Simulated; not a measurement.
Values are calculated unless marked as measured or tabulated.
Task: No2+, configuration [Rn] 5f14. Code: a radial shooting solver on a logarithmic mesh with Libxc functionals. Model: Dirac Kohn-Sham, PBE, spin-unpolarised, spherical densities, point nucleus. Some entries of the table are withheld. Estimate them.

| orbital | occ. | eigenvalue (hartree) | r(max) (bohr) |
|---|---|---|---|
| 1s1/2 | 2 | -5512.923 | 0.006594 |
| 2s1/2 | 2 | -1072.752 | 0.04101 |
| 2p1/2 | 2 | -1036.880 | (1) |
| 2p3/2 | 4 | -798.0133 | (2) |
| 3s1/2 | 2 | -279.5691 | 0.1167 |
| 3p1/2 | 2 | -263.4393 | 0.1073 |
| 3p3/2 | 4 | -206.9152 | 0.1276 |
| 3d3/2 | 4 | -182.8080 | 0.09730 |
| 3d5/2 | 6 | -172.1522 | 0.1025 |
| 4s1/2 | 2 | -75.58905 | 0.2587 |
| 4p1/2 | 2 | -68.14180 | 0.2539 |
| 4p3/2 | 4 | -52.66084 | 0.2920 |
| 4d3/2 | 4 | -41.28590 | 0.2784 |
| 4d5/2 | 6 | -38.57843 | 0.2888 |
| 4f5/2 | 6 | -23.58882 | 0.2401 |
| 4f7/2 | 8 | -22.82787 | 0.2445 |
| 5s1/2 | 2 | -17.86188 | 0.5241 |
| 5p1/2 | 2 | -14.76834 | 0.5342 |
| 5p3/2 | 4 | -10.69428 | 0.6095 |
| 5d3/2 | 4 | -6.26608 | 0.6423 |
| 5d5/2 | 6 | -5.67044 | 0.6656 |
| 6s1/2 | 2 | -2.89457 | 1.098 |
| 6p1/2 | 2 | -1.97603 | 1.189 |
| 6p3/2 | 4 | -1.36473 | 1.417 |
| 5f5/2 | 6 | -0.80836 | (3) |
| 5f7/2 | 8 | -0.72235 | (4) |

Result: 
(1) 2p1/2 r(max) (bohr): 0.02829
(2) 2p3/2 r(max) (bohr): 0.03864
(3) 5f5/2 r(max) (bohr): 0.7779
(4) 5f7/2 r(max) (bohr): 0.7952

Run time: the run behind this needed 0.21 s (wall time) on one thread (processor not recorded).
